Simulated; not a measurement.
Reactions of `C[SiH](N)Br`.

Computed with an electronic-structure code on PBE0-D4/def2-TZVP structures; ΔE is electronic, products minus reactants. CCSD(T)/CBS is the MP2 limit (def2-TZVPP, def2-QZVPP) plus CCSD(T) − MP2 in def2-TZVPP, frozen cores. This one scheme is used for every species. For Br, Se outer-core shells are correlated without core-valence functions, which leaves a few kJ/mol of doubt a bond. Scalar relativity is left out up to krypton. Each species was taken in one conformer, which may not be the lowest.

Q: Order these by ΔE at CCSD(T)/CBS, lowest first. (Best estimate.)
A. `C[SiH](N)Br` + HCl → `C[SiH](N)Cl` + HBr
B. `C[SiH](N)Br` + H₂Se → `C[SiH](N)[SeH]` + HBr
C. `C[SiH](N)Br` + silanol → `C[SiH](N)[SiH2]O` + HBr
D. `C[SiH](N)Br` + fluoromethane → `N[SiH](Br)CF` + CH₄

A: A (-1.5 kJ/mol), D (+19.4 kJ/mol), B (+43.4 kJ/mol), C (+130.4 kJ/mol).

Largest T1 diagnostic: 0.011, for `C[SiH](N)[SiH2]O`.

Wall times of runs on species here: MP2/def2-QZVPP single point (6 runs), 4.3 to 36 s each. They ran on 2 to 4 threads of Arm Neoverse V2 or Intel Xeon Platinum 8488C (where recorded). Some shared hosts; development build.
